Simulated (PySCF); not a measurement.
C₄H₁₀BN, SMILES C/C=N/B(C)C.

Geometry: B3LYP-D3(BJ)/def2-SVP. The structure was generated by enumeration; whether it is a known compound was not checked. One conformer was computed; it need not be the lowest.

Two levels are set side by side: PBE/def2-TZVP (PySCF) and CAM-B3LYP/def2-TZVP (PySCF). Same geometry, gas phase. Differences are taken from unrounded values.

```
quantity                     CAM-B3LYP
---------------------------  ---------
orbital gap (eV)                  9.52
highest occupied level (eV)      -8.59
lowest empty level (eV)           0.94
dipole moment (D)                 2.04
mean polarisability (bohr³)       75.9
```

### Question
What does PBE give, and how far is it from CAM-B3LYP? (The exact figures need the calculation; the answer reports its results.)

### Answer

| quantity | PBE | PBE minus CAM-B3LYP |
|---|---|---|
| orbital gap (eV) | 4.58 | -4.95 |
| highest occupied level (eV) | -5.92 | 2.67 |
| lowest empty level (eV) | -1.34 | -2.28 |
| dipole moment (D) | 1.90 | -0.14 |
| mean polarisability (bohr³) | 80.8 | 4.9 |

PBE's occupied levels lie high since its potential decays too fast outside the molecule; exact exchange lowers them and widens the gap. PBE's more diffuse valence density responds more strongly to a field. Differences between two approximate levels are no errors against the true value.

Rough cost on one machine, each run with all the roots and properties that it gave: CAM-B3LYP against PBE within a factor of 2.
